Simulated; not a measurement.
**Molecular dynamics of Cl2H2OSn**

input.yaml

```yaml
crystal:
  periodic: [false, false, false]
  atoms:
    - { symbol: Sn, position_ang: [0.090268, -0.026542, 0.047262] }
    - { symbol: Cl, position_ang: [0.080263, 0.09074, 2.382063] }
    - { symbol: H, position_ang: [1.658272, 0.0301, -0.596591] }
    - { symbol: Cl, position_ang: [-1.236519, 1.747947, -0.698149] }
    - { symbol: O, position_ang: [-0.748267, -1.715429, -0.497656] }
    - { symbol: H, position_ang: [-1.639318, -1.824616, -0.141829] }
basis:
  gaussian: { orbitals: def2-SVP }
hamiltonian:
  xc: pbe0
md:
  timestep: 1.0
  n_steps: 100
  ensemble: nvt_nose_hoover
  temperature: 100.0
  initial_velocities: maxwell_boltzmann
  seed: 364056
  nose_hoover: { tau: 1.0, chain_length: 1 }
```

Run as:

```bash
$ dft run input.yaml --threads 1 --pin off --max-ram 2048MiB --backend cpu --events-out ev --progress --plain --runs-dir out
```

It starts from a relaxed structure.

Output, in part (one step line in 2, the closing report, with atoms numbered from 0):

```
md step     0: t =     0.00 fs  T =   100.0 K  F+E_penalty+E_count = -32939.07429936 eV  E_kin = 0.051704 eV  conserved = -32939.02259537 eV  (26 SCF iters)
md step     2: t =     2.00 fs  T =    94.7 K  F+E_penalty+E_count = -32939.06654207 eV  E_kin = 0.048989 eV  conserved = -32939.02212176 eV  (31 SCF iters)
md step     4: t =     4.00 fs  T =   108.1 K  F+E_penalty+E_count = -32939.05901438 eV  E_kin = 0.055867 eV  conserved = -32939.02224521 eV  (32 SCF iters)
md step     6: t =     6.00 fs  T =    92.1 K  F+E_penalty+E_count = -32939.05139193 eV  E_kin = 0.047645 eV  conserved = -32939.02199484 eV  (32 SCF iters)
md step     8: t =     8.00 fs  T =   108.1 K  F+E_penalty+E_count = -32939.04851454 eV  E_kin = 0.055879 eV  conserved = -32939.02248742 eV  (32 SCF iters)
md step    10: t =    10.00 fs  T =    83.3 K  F+E_penalty+E_count = -32939.03128028 eV  E_kin = 0.043092 eV  conserved = -32939.02196213 eV  (32 SCF iters)
md step    12: t =    12.00 fs  T =   125.3 K  F+E_penalty+E_count = -32939.01357268 eV  E_kin = 0.064793 eV  conserved = -32939.02195023 eV  (32 SCF iters)
md step    14: t =    14.00 fs  T =    80.5 K  F+E_penalty+E_count = -32939.00087766 eV  E_kin = 0.041631 eV  conserved = -32939.02164911 eV  (31 SCF iters)
md step    16: t =    16.00 fs  T =   126.3 K  F+E_penalty+E_count = -32939.00559632 eV  E_kin = 0.065285 eV  conserved = -32939.02225243 eV  (27 SCF iters)
md step    18: t =    18.00 fs  T =    73.6 K  F+E_penalty+E_count = -32939.00225405 eV  E_kin = 0.038056 eV  conserved = -32939.02211603 eV  (32 SCF iters)
md step    20: t =    20.00 fs  T =   128.1 K  F+E_penalty+E_count = -32938.99671591 eV  E_kin = 0.066244 eV  conserved = -32939.02197814 eV  (32 SCF iters)
md step    22: t =    22.00 fs  T =    82.8 K  F+E_penalty+E_count = -32938.99690942 eV  E_kin = 0.042833 eV  conserved = -32939.02162331 eV  (32 SCF iters)
md step    24: t =    24.00 fs  T =   112.4 K  F+E_penalty+E_count = -32939.01495897 eV  E_kin = 0.058122 eV  conserved = -32939.02228518 eV  (32 SCF iters)
md step    26: t =    26.00 fs  T =    86.1 K  F+E_penalty+E_count = -32939.02484533 eV  E_kin = 0.044524 eV  conserved = -32939.02226297 eV  (32 SCF iters)
md step    28: t =    28.00 fs  T =   102.8 K  F+E_penalty+E_count = -32939.02561208 eV  E_kin = 0.053142 eV  conserved = -32939.02224133 eV  (32 SCF iters)
md step    30: t =    30.00 fs  T =   100.6 K  F+E_penalty+E_count = -32939.02328151 eV  E_kin = 0.052025 eV  conserved = -32939.02187398 eV  (32 SCF iters)
md step    32: t =    32.00 fs  T =    96.3 K  F+E_penalty+E_count = -32939.03085067 eV  E_kin = 0.049806 eV  conserved = -32939.02224480 eV  (32 SCF iters)
md step    34: t =    34.00 fs  T =   101.4 K  F+E_penalty+E_count = -32939.03468216 eV  E_kin = 0.052402 eV  conserved = -32939.02227577 eV  (32 SCF iters)
md step    36: t =    36.00 fs  T =    89.5 K  F+E_penalty+E_count = -32939.02920153 eV  E_kin = 0.046300 eV  conserved = -32939.02231259 eV  (32 SCF iters)
md step    38: t =    38.00 fs  T =   110.8 K  F+E_penalty+E_count = -32939.01280057 eV  E_kin = 0.057266 eV  conserved = -32939.02168331 eV  (28 SCF iters)
md step    40: t =    40.00 fs  T =    98.8 K  F+E_penalty+E_count = -32939.00917765 eV  E_kin = 0.051096 eV  conserved = -32939.02191832 eV  (28 SCF iters)
md step    42: t =    42.00 fs  T =    97.0 K  F+E_penalty+E_count = -32939.01139102 eV  E_kin = 0.050178 eV  conserved = -32939.02210179 eV  (28 SCF iters)
md step    44: t =    44.00 fs  T =   101.3 K  F+E_penalty+E_count = -32939.00700199 eV  E_kin = 0.052389 eV  conserved = -32939.02201737 eV  (28 SCF iters)
md step    46: t =    46.00 fs  T =    96.9 K  F+E_penalty+E_count = -32938.99825368 eV  E_kin = 0.050092 eV  conserved = -32939.02172507 eV  (28 SCF iters)
md step    48: t =    48.00 fs  T =   114.0 K  F+E_penalty+E_count = -32939.00128565 eV  E_kin = 0.058957 eV  conserved = -32939.02164144 eV  (28 SCF iters)
md step    50: t =    50.00 fs  T =    87.5 K  F+E_penalty+E_count = -32939.01767593 eV  E_kin = 0.045266 eV  conserved = -32939.02216376 eV  (32 SCF iters)
md step    52: t =    52.00 fs  T =   104.3 K  F+E_penalty+E_count = -32939.02636044 eV  E_kin = 0.053914 eV  conserved = -32939.02226752 eV  (32 SCF iters)
md step    54: t =    54.00 fs  T =    92.8 K  F+E_penalty+E_count = -32939.02484654 eV  E_kin = 0.047983 eV  conserved = -32939.02219713 eV  (31 SCF iters)
md step    56: t =    56.00 fs  T =   106.3 K  F+E_penalty+E_count = -32939.02124841 eV  E_kin = 0.054957 eV  conserved = -32939.02187061 eV  (32 SCF iters)
md step    58: t =    58.00 fs  T =    96.5 K  F+E_penalty+E_count = -32939.02854092 eV  E_kin = 0.049880 eV  conserved = -32939.02232337 eV  (32 SCF iters)
md step    60: t =    60.00 fs  T =    88.0 K  F+E_penalty+E_count = -32939.02879531 eV  E_kin = 0.045479 eV  conserved = -32939.02237835 eV  (32 SCF iters)
md step    62: t =    62.00 fs  T =   110.1 K  F+E_penalty+E_count = -32939.01551047 eV  E_kin = 0.056931 eV  conserved = -32939.02220192 eV  (32 SCF iters)
md step    64: t =    64.00 fs  T =    82.9 K  F+E_penalty+E_count = -32938.99593284 eV  E_kin = 0.042863 eV  conserved = -32939.02174050 eV  (32 SCF iters)
md step    66: t =    66.00 fs  T =   125.6 K  F+E_penalty+E_count = -32938.98541772 eV  E_kin = 0.064950 eV  conserved = -32939.02186718 eV  (31 SCF iters)
md step    68: t =    68.00 fs  T =    74.7 K  F+E_penalty+E_count = -32938.98078686 eV  E_kin = 0.038642 eV  conserved = -32939.02198017 eV  (32 SCF iters)
md step    70: t =    70.00 fs  T =   121.7 K  F+E_penalty+E_count = -32938.97003632 eV  E_kin = 0.062900 eV  conserved = -32939.02214830 eV  (27 SCF iters)
md step    72: t =    72.00 fs  T =    75.2 K  F+E_penalty+E_count = -32938.93929059 eV  E_kin = 0.038898 eV  conserved = -32939.02100988 eV  (32 SCF iters)
md step    74: t =    74.00 fs  T =   140.8 K  F+E_penalty+E_count = -32938.92701216 eV  E_kin = 0.072817 eV  conserved = -32939.02091070 eV  (32 SCF iters)
md step    76: t =    76.00 fs  T =    79.9 K  F+E_penalty+E_count = -32938.93630211 eV  E_kin = 0.041326 eV  conserved = -32939.02108773 eV  (32 SCF iters)
md step    78: t =    78.00 fs  T =   107.6 K  F+E_penalty+E_count = -32938.95377290 eV  E_kin = 0.055626 eV  conserved = -32939.02212853 eV  (32 SCF iters)
md step    80: t =    80.00 fs  T =    94.6 K  F+E_penalty+E_count = -32938.94843009 eV  E_kin = 0.048936 eV  conserved = -32939.02090243 eV  (32 SCF iters)
md step    82: t =    82.00 fs  T =   108.1 K  F+E_penalty+E_count = -32938.96384128 eV  E_kin = 0.055894 eV  conserved = -32939.02156920 eV  (31 SCF iters)
md step    84: t =    84.00 fs  T =    96.3 K  F+E_penalty+E_count = -32938.98322969 eV  E_kin = 0.049770 eV  conserved = -32939.02126834 eV  (32 SCF iters)
md step    86: t =    86.00 fs  T =   100.1 K  F+E_penalty+E_count = -32939.01489296 eV  E_kin = 0.051769 eV  conserved = -32939.02234689 eV  (32 SCF iters)
md step    88: t =    88.00 fs  T =    87.1 K  F+E_penalty+E_count = -32939.02419171 eV  E_kin = 0.045050 eV  conserved = -32939.02199372 eV  (32 SCF iters)
md step    90: t =    90.00 fs  T =   115.5 K  F+E_penalty+E_count = -32939.03344468 eV  E_kin = 0.059708 eV  conserved = -32939.02213859 eV  (32 SCF iters)
md step    92: t =    92.00 fs  T =    85.0 K  F+E_penalty+E_count = -32939.04130819 eV  E_kin = 0.043950 eV  conserved = -32939.02192767 eV  (32 SCF iters)
md step    94: t =    94.00 fs  T =   115.2 K  F+E_penalty+E_count = -32939.05598139 eV  E_kin = 0.059566 eV  conserved = -32939.02248939 eV  (32 SCF iters)
md step    96: t =    96.00 fs  T =    78.3 K  F+E_penalty+E_count = -32939.05596812 eV  E_kin = 0.040466 eV  conserved = -32939.02224585 eV  (31 SCF iters)
md step    98: t =    98.00 fs  T =   125.0 K  F+E_penalty+E_count = -32939.05118420 eV  E_kin = 0.064642 eV  conserved = -32939.02226436 eV  (31 SCF iters)
md step   100: t =   100.00 fs  T =    80.6 K  F+E_penalty+E_count = -32939.04383545 eV  E_kin = 0.041657 eV  conserved = -32939.02192700 eV  (27 SCF iters)
Total energy: -32939.04386230 eV, -1210.4875350539 hartree
Atom 0 at     0.085550    -0.033983     0.058534 Å, force     0.835828     0.575364     0.069161 eV/Å
Atom 1 at     0.102690     0.109351     2.398598 Å, force    -0.081168    -0.051883    -0.079630 eV/Å
Atom 2 at     1.721444     0.017665    -0.511500 Å, force    -0.503013    -0.009376     0.110541 eV/Å
Atom 3 at    -1.241816     1.727094    -0.713731 Å, force     0.004322     0.059493     0.012680 eV/Å
Atom 4 at    -0.751024    -1.661567    -0.573332 Å, force    -0.687401    -0.594314    -0.030288 eV/Å
Atom 5 at    -1.705498    -1.711908    -0.386797 Å, force     0.431434     0.020716    -0.082464 eV/Å
Dipole moment:     0.071997    -0.131050    -0.143819 e Å
```

All steps were run. The conserved energy stayed within 0.35 meV per atom of its start (net change 0.11 meV per atom), so the integration is sound. A run of 0.1 ps of so small a system gives no equilibrium averages.

The same pairs are bonded in the first frame and the last. Pairs count as bonded within 1.25 times the sum of covalent radii (0.12 Å more for H–H).

Last frame:

```xyz
6
Properties=species:S:1:pos:R:3
Sn 0.086 -0.034 0.059
Cl 0.103 0.109 2.399
H 1.721 0.018 -0.511
Cl -1.242 1.727 -0.714
O -0.751 -1.662 -0.573
H -1.706 -1.712 -0.387
```

The run took 4 min on 1 thread of Intel(R) Xeon(R) 6975P-C (Granite Rapids), with other jobs on the host, peak memory 0.2 GiB.
